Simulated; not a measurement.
Kinetic energies: the exact non-interacting value of the Kohn-Sham orbitals and orbital-free approximations, as 100 (|E| - |E exact|)/|E exact|, negative where the magnitude is too small. Species: Ac+ [Rn] 7s2; O4+ [He] 2s2. Calculated with a radial shooting solver on a logarithmic mesh with Libxc functionals: non-relativistic Kohn-Sham, r2SCAN, spin-polarised, spherical densities, point nucleus; meta-GGA in the generalised Kohn-Sham scheme. Every spin shell is full or empty, so the densities are truly spherical. Functionals are evaluated on that one density, not self-consistently.

| functional | Ac+ | O4+ |
|---|---|---|
| exact (hartree) | 23721.5 | 68.2432 |
| Thomas-Fermi | -4.44 | -10.59 |
| von Weizsacker | -65.83 | -10.53 |
| TF + vW | +29.73 | +78.88 |
| TF + vW/9 | -0.64 | -0.65 |
| TF + vW/5 | +2.39 | +7.30 |
| APBEK | +0.07 | -0.60 |
| revAPBEK | +0.20 | +0.17 |
| Thakkar | -0.79 | -0.44 |
| Pearson | -0.79 | -4.74 |
| LKT | +15.31 | +50.82 |
| PG1 | +11.93 | +43.62 |
| DePristo-Kress | -0.18 | -1.95 |
| Ernzerhof | -0.45 | +1.32 |

Of two timed runs behind this, the shorter took 0.13 s of wall time and the longer 0.43 s, on one thread (processor not recorded).
